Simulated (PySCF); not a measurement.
# Two-component Hartree-Fock for Md⁵⁶⁺ (mendelevium, charge +56)

Start: [Kr] 4d9; 4d3/2 filled at m_j = -3/2, -1/2, +1/2, +3/2; 4d5/2 filled at m_j = -3/2, -1/2, +1/2, +3/2, +5/2. Calculated with PySCF 2.14 in an even-tempered Gaussian basis (16 s from 9.2 bohr⁻², ratio 2.8; 14 p from 12 bohr⁻², ratio 2.8; 9 d from 12 bohr⁻², ratio 2.8; 3 f from 51 bohr⁻², ratio 3): generalised Hartree-Fock with the X2C-1e Hamiltonian and a Gaussian nucleus; one run each with spin-orbit coupling (SO) switched off, then screened by Boettger's factors.

| spinor shell | electrons | ε, spin-free (eV) | ε, screened SO (eV) | weight of nominal j (screened SO) | rms radius, screened SO (bohr) |
| --- | --- | --- | --- | --- | --- |
| 1s1/2 | 2 | -149518.2 | -149371.6 | 1.000 | 0.0131 |
| 2s1/2 | 2 | -31595.2 | -31547.9 | 1.000 | 0.0534 |
| 2p1/2 | 2 | -25969.0 | -30601.2 | 1.000 | 0.0443 |
| 2p3/2 | 4 | -25969.0 | -24451.8 | 1.000 | 0.0551 |
| 3s1/2 | 2 | -10448.2 | -10432.3 | 1.000 | 0.136 |
| 3p1/2 | 2 | -8888.7 | -10004.6 | 1.000 | 0.128 |
| 3p3/2 | 4 | -8888.7 | -8507.2 | 1.000 | 0.149 |
| 3d3/2 | 4 | -7703.2 | -7871.4 | 1.000 | 0.128 |
| 3d5/2 | 6 | -7703.2 | -7582.1 | 1.000 | 0.133 |
| 4s1/2 | 2 | -4663.8 | -4658.2 | 1.000 | 0.281 |
| 4p1/2 | 2 | -4098.4 | -4466.5 | 1.000 | 0.278 |
| 4p3/2 | 4 | -4098.4 | -3970.2 | 1.000 | 0.316 |
| 4d3/2 | 4 | -3635.9 | -3690.6 | 0.999 | 0.297 |
| 4d5/2 | 5 | -3635.9 | -3595.9 | 0.999 | 0.306 |

| quantity | spin-free | screened SO |
| --- | --- | --- |
| E (hartree) | -33265.49171 | -33432.82927 |
| M_J | 5/2 | 5/2 |
| ⟨J²⟩ | 8.750 | 8.750 |
| ⟨L²⟩ | 6.000 | 6.371 |
| ⟨S²⟩ | 0.750 | 1.121 |

Each row is a mean over spinors that exchange with the open shell spreads, by up to 20.925 eV (4p3/2).

Breit and QED terms are absent; they matter most for the inner s and p1/2 levels.

Densities and radii are taken from the X2C orbitals without a picture-change correction, which distorts them close to the nucleus.

Without spin-orbit coupling the j labels of p, d and f shells carry no meaning; the spin-free column gives the mean over the occupied spinors of each nl shell.
